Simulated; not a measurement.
Total energies of ZrCp2Cl2 (C10H10Cl2Zr) from the program at PBE0-D4/def2-SVP, gas phase (1 Eh = 27.2114 eV = 2625.5 kJ/mol). The reference geometry is relaxed at PBE-D4/def2-SVP.

```xyz
23

Zr   -0.194    0.615   -0.260
C     1.810   -0.792    0.358
C     2.094    0.527    0.811
C     2.246    1.364   -0.339
C     2.044    0.567   -1.494
C     1.749   -0.765   -1.069
H     1.668   -1.674    0.992
H     2.181    0.849    1.856
H     2.441    2.443   -0.325
H     2.057    0.921   -2.531
H     1.540   -1.618   -1.726
C    -1.214   -1.634    0.221
C    -2.168   -0.954   -0.583
C    -2.663    0.158    0.161
C    -2.035    0.148    1.439
C    -1.125   -0.945    1.476
H    -0.659   -2.537   -0.062
H    -2.448   -1.214   -1.611
H    -3.381    0.905   -0.199
H    -2.190    0.884    2.236
H    -0.492   -1.225    2.327
Cl   -0.393    2.769    0.835
Cl   -0.867    1.207   -2.514
```

```tsv
state	geometry	energy (Eh)
charge 0 singlet	reference	-1353.45538
charge 1 doublet	reference	-1353.14147
charge -1 doublet	reference	-1353.47078
free Zr atom (triplet)	–	-46.86982
free C atom (triplet)	–	-37.76066
free H atom (doublet)	–	-0.50029
free Cl atom (doublet)	–	-459.83853
```

In the def2 sets Zr takes a core potential; there is no spin–orbit coupling.

Task: Work out the vertical ionisation energy to the doublet.

Result: E(charge 1 doublet) − E(charge 0 singlet) = -1353.14147 − (-1353.45538) = 0.31391 Eh = 8.54 eV. For comparison, −ε of the highest occupied level is 6.97 eV at this level, 1.57 eV less.

Task: Work out the vertical electron affinity, to the doublet.

Result: E(charge 0 singlet) − E(charge -1 doublet) = -1353.45538 − (-1353.47078) = 0.01540 Eh = 0.42 eV. The basis lacks diffuse functions, which makes affinities too small.

Task: Give the fundamental gap IE − EA, the Mulliken electronegativity (IE + EA)/2 and the hardness (IE − EA)/2.

Result: From the values in Eh: IE − EA = 0.31391 − 0.01540 = 0.29851 Eh = 8.12 eV; (IE + EA)/2 = 4.48 eV; (IE − EA)/2 = 4.06 eV. The HOMO–LUMO gap of the same run is 5.17 eV, 2.95 eV smaller than the fundamental gap.

Task: What is the binding energy per atom against free atoms?

Result: Atoms: 1 × (-46.86982) + 10 × (-37.76066) + 10 × (-0.50029) + 2 × (-459.83853) = -1349.15638 Eh. Binding: -1349.15638 − (-1353.45538) = 4.29900 Eh = 116.98 eV, or 5.09 eV for each of 23 atoms (no zero-point energy, no counterpoise term).

At PBE0-D4/def2-SVP the highest occupied level of the charge -1 doublet lies above zero (up to 1.11 eV). By energy differences its removal costs 0.42 eV (vertical, to the charge 0 singlet, at PBE0-D4/def2-SVP); self-interaction error and the lack of diffuse functions both raise the level.

Timing: 3 timed runs behind this (PBE0-D4/def2-SVP single point; inputs of 23 atoms) took 11 to 30 s of wall time each, on 4 threads of Arm Neoverse V2. Launch command: `dft run in.yaml --threads 4 --pin off --events-out ev --progress --plain --max-ram 6963MiB`. The hosts were shared, and the program was a development build.
